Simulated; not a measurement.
Reactions of CH5GaS2 (`[CH3][GaH][S]S`).

Calculated with an electronic-structure code (gas phase, PBE0-D4/def2-TZVP geometries, no zero-point term in ΔE). CBS: MP2 limit from def2 TZ/QZ plus the TZ coupled-cluster correction, frozen cores. This one scheme is used for every species, atoms too. DFT in def2-TZVPP. Open shells (•) are unrestricted, without spin–orbit coupling. Spin–orbit coupling would lower the free atoms: a little for C, S; clearly for Ga. For Br, Ga, Ge, Se outer-core shells are correlated without core-valence functions, so the limit isn't a true one: a few kJ/mol of doubt a bond, and 10 to 20 or more in all where bonds break to atoms. Scalar relativity is left out up to krypton. Each species was taken in one conformer, which may not be the lowest. Close contacts that the SMILES don't draw, and that count in the energies: O···Ga 2.46 Å in `[CH3][GaH][BH]CO`; Br···Ga 2.83 Å in `[CH3][GaH][CH2]Br`.

```tsv
reaction	B2PLYP (eV)	r2SCAN-D4 (eV)	CCSD(T)/CBS(def2) (eV)
`[CH3][GaH][S]S` + H₂S → `[CH3][GaH][SH]` + `SS`	-0.06	-0.05	-0.03
`[CH3][GaH][S]S` → C• + Ga• + 5 H• + 2 S•	27.88	28.61	28.49
`[CH3][GaH][S]S` + `OCB[SiH3]` → `[CH3][GaH][BH]CO` + `[SiH3]SS`	0.32	0.31	0.27
`[CH3][GaH][S]S` + NH₃ → `[CH3][GaH][NH2]` + `SS`	0.48	0.54	0.50
`[CH3][GaH][S]S` + `[CH3][GeH2][C]#N` → `[CH3][GaH][GeH2][C]#N` + `CSS`	0.92	0.90	0.95
`[CH3][GaH][S]S` + `N[CH](O)[GeH2][F]` → `[CH3][GaH][GeH2][F]` + `NC(O)SS`	0.64	0.59	0.68
`[CH3][GaH][S]S` + `C[SeH]` → `[CH3][GaH][Se]C` + `SS`	-0.13	-0.13	-0.14
`[CH3][GaH][S]S` + `N=C[SiH3]` → `[CH3][GaH]/[N]=C\[SiH3]` + `SS`	0.66	0.67	0.71
`[CH3][GaH][S]S` + `CBr` → `[CH3][GaH][CH2]Br` + `SS`	1.12	1.11	1.05
`[CH3][GaH][S]S` + fluoromethane → `[CH3][GaH][CH2]F` + `SS`	1.34	1.36	1.35
```

Largest T1 diagnostic: 0.015, for `[CH3][GaH]/[N]=C\[SiH3]`.

Wall-clock times of runs on species here (3 to 13 atoms): PBE0-D4/def2-TZVPP single point (23 runs), 0.25 to 14 s each on 2 to 4 threads, plus one NVIDIA H100 GPU for 3 of the runs; PBE0-D4/def2-TZVP vibrational analysis (15 runs), 2.9 s to 6.7 min each on 2 to 4 threads. They ran on various AMD EPYC, Arm Neoverse and Intel Xeon processors (where recorded). Some hosts and some GPUs were shared with other jobs. The program was a development build.
